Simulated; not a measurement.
Species: the neodymium ion Nd11+. Configuration: [Kr] 4d10 4f1 5s2. All-electron calculation, Dirac Kohn-Sham, B86b exchange with PBE correlation, spin-unpolarised, spherical densities, finite nucleus; open shells fill j = l - 1/2 first; Fermi nuclear charge, rms radius 4.9123 fm. Program: a radial shooting solver on a logarithmic mesh with Libxc functionals.

Normalised radial functions P(r) = r R(r) (large component), r in bohr:

r,4s1/2,4p1/2,4d3/2
0.0009576,0.0876,0.0057,0.0000
0.001257,0.1097,0.0079,0.0000
0.001637,0.1356,0.0109,0.0000
0.002148,0.1673,0.0154,0.0001
0.00282,0.2042,0.0221,0.0002
0.003701,0.2453,0.0320,0.0003
0.004819,0.2874,0.0464,0.0006
0.006326,0.3289,0.0682,0.0013
0.008303,0.3611,0.1003,0.0026
0.0109,0.3728,0.1464,0.0053
0.01419,0.3498,0.2083,0.0105
0.01863,0.2732,0.2919,0.0208
0.02445,0.1282,0.3926,0.0406
0.03209,-0.0856,0.4963,0.0770
0.04179,-0.3294,0.5694,0.1380
0.05485,-0.5411,0.5639,0.2390
0.072,-0.5905,0.4116,0.3855
0.0945,-0.3610,0.0742,0.5658
0.1231,0.1289,-0.3786,0.7250
0.1615,0.6877,-0.7776,0.7750
0.212,0.8853,-0.8097,0.5857
0.2783,0.4038,-0.2847,0.0936
0.3624,-0.5487,0.5872,-0.5720
0.4756,-1.3762,1.3313,-1.1651
0.6243,-1.4794,1.4506,-1.3583
0.8195,-0.9644,1.0005,-1.0938
1.067,-0.4051,0.4602,-0.6333
1.401,-0.0982,0.1275,-0.2437
1.838,-0.0124,0.0192,-0.0570
2.413,-0.0007,0.0013,-0.0070
3.142,0.0000,0.0000,-0.0004
4.124,0.0000,0.0000,0.0000

4s1/2: eigenvalue -490.20 eV, 3 radial nodes at r = 0.0290, 0.116, 0.314 bohr, <r> = 0.600 bohr, 90 % of the charge inside 0.860 bohr. 4p1/2: eigenvalue -428.70 eV, 2 radial nodes at r = 0.0990, 0.305 bohr, <r> = 0.614 bohr, 90 % of the charge inside 0.890 bohr. 4d3/2: eigenvalue -303.52 eV, 1 radial node at r = 0.290 bohr, <r> = 0.675 bohr, 90 % of the charge inside 1.00 bohr.

Cost: the calculation behind this took 0.2 s (wall time) on one thread (processor not recorded).
